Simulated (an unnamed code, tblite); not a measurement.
Species of one formula, C4H14Cl4N2V (doublet), each relaxed with r2SCAN-D4/def2-SVP in the unnamed code.

The xTB rows come from tblite. B3LYP takes the VWN-RPA correlation. Correlated methods freeze 31 core orbitals; core or outer-core shells of V are correlated, in sets that lack core-valence functions. Single mean-field runs in def2-TZVP are fitted with def2-universal-jkfit.

Other spin states weren't relaxed.

A: trans-V(NHMe2)2Cl4 (C₄H₁₄Cl₄N₂V)

| atom | x (Å) | y (Å) | z (Å) |
| --- | --- | --- | --- |
| C1 | 0.0726 | -3.1118 | 0.2434 |
| C2 | 0.1854 | -2.3327 | -2.0665 |
| C3 | -0.1640 | 2.3293 | 2.0712 |
| C4 | -0.0941 | 3.1123 | -0.2391 |
| Cl5 | -1.5685 | 0.5938 | -1.5422 |
| Cl6 | 1.5702 | -0.5999 | 1.5289 |
| Cl7 | 1.6749 | 0.4312 | -1.4835 |
| Cl8 | -1.6766 | -0.4184 | 1.4764 |
| N9 | -0.2903 | -2.0433 | -0.7030 |
| N10 | 0.2902 | 2.0444 | 0.6995 |
| V11 | -0.0001 | 0.0011 | -0.0032 |
| H12 | -1.3135 | -1.9894 | -0.7348 |
| H13 | -0.3501 | -2.8825 | 1.2295 |
| H14 | 1.1659 | -3.1580 | 0.3340 |
| H15 | -0.3081 | -4.0851 | -0.1133 |
| H16 | -0.1888 | -3.3156 | -2.4027 |
| H17 | -0.1629 | -1.5457 | -2.7471 |
| H18 | 1.2834 | -2.3383 | -2.0719 |
| H19 | 1.3141 | 1.9961 | 0.7138 |
| H20 | 0.1961 | 1.5410 | 2.7440 |
| H21 | -1.2618 | 2.3336 | 2.0942 |
| H22 | 0.2144 | 3.3118 | 2.4040 |
| H23 | 0.2834 | 4.0878 | 0.1147 |
| H24 | 0.3170 | 2.8886 | -1.2315 |
| H25 | -1.1889 | 3.1497 | -0.3147 |

B: cis-V(NHMe2)2Cl4 (C₄H₁₄Cl₄N₂V)

Cartesian coordinates in Å:
```
C -2.5987 0.0450 0.6458
C -1.2756 -1.6670 1.6957
C 2.6619 0.5597 -1.2994
C 0.4902 0.0588 -2.2363
Cl 2.0990 2.4535 1.2064
Cl -0.4741 1.3840 2.9202
Cl 1.7481 -0.7892 1.6991
Cl -0.6773 2.2797 -0.4350
N -1.2563 -0.5667 0.7088
N 1.3015 0.0697 -1.0136
V 0.4672 0.9641 0.9609
H -1.0703 -0.9875 -0.2059
H -2.6613 0.7369 -0.2015
H -2.7651 0.6146 1.5715
H -3.3763 -0.7332 0.5535
H -2.1322 -2.3377 1.5085
H -0.3388 -2.2321 1.6528
H -1.3711 -1.2309 2.6999
H 1.4029 -0.8889 -0.6673
H 3.2853 0.4380 -0.4054
H 2.6130 1.6297 -1.5452
H 3.1054 0.0058 -2.1464
H 0.9476 -0.5878 -3.0066
H -0.5298 -0.2989 -2.0317
H 0.4049 1.0803 -2.6288
```

Question: Estimate which lies lowest at each level, and how far above it the others are (kJ/mol).

Answer: 
```json
{"level": "GFN1-xTB", "A": "0.0", "B": "3.9"}
{"level": "GFN2-xTB", "A": "11.2", "B": "0.0"}
{"level": "HF/STO-3G", "A": "0.0", "B": "76.4"}
{"level": "HF/def2-TZVP", "A": "0.0", "B": "57.1"}
{"level": "PBE-D4/def2-SVP", "A": "0.0", "B": "29.5"}
{"level": "PBE-D4/def2-TZVP", "A": "0.0", "B": "29.4"}
{"level": "r2SCAN-D4/def2-TZVP", "A": "0.0", "B": "35.3"}
{"level": "B3LYP-D4/def2-TZVP", "A": "0.0", "B": "32.9"}
{"level": "PBE0-D4/def2-SVP", "A": "0.0", "B": "35.9"}
{"level": "PBE0-D4/def2-TZVP", "A": "0.0", "B": "35.5"}
{"level": "RPA@PBE/def2-TZVP", "A": "0.0", "B": "32.8"}
{"level": "MP2/def2-TZVP", "A": "0.0", "B": "25.9"}
```
Point groups (tolerance 0.1 Å): A not assigned, B not assigned. A and B have the same bonds, so they are conformers or stereoisomers.

Time and hardware: 22 timed runs behind this (inputs of 25 atoms), on 1 to 2 threads of AMD EPYC 7R13, plus one NVIDIA H100 GPU for 18 of the runs. Of these: PBE-D4/def2-SVP single point in the unnamed code (2 runs), 3.3 to 3.8 s each on one NVIDIA H100 GPU, with 2 threads; PBE0-D4/def2-SVP single point in the unnamed code (2 runs), 5.5 to 6 s each on one NVIDIA H100 GPU, with 2 threads; MP2/def2-TZVP single point in the unnamed code (2 runs), 5.5 to 7 s each on one NVIDIA H100 GPU, with 2 threads; PBE0-D4/def2-TZVP single point in the unnamed code (2 runs), 4.7 to 8.5 s each on one NVIDIA H100 GPU, with 2 threads; r2SCAN-D4/def2-TZVP single point in the unnamed code (2 runs), 5.5 to 8 s each on one NVIDIA H100 GPU, with 2 threads. The times give a sense of scale, and aren't a controlled comparison. The hosts and some GPUs were shared with other jobs. The unnamed code was a development build.
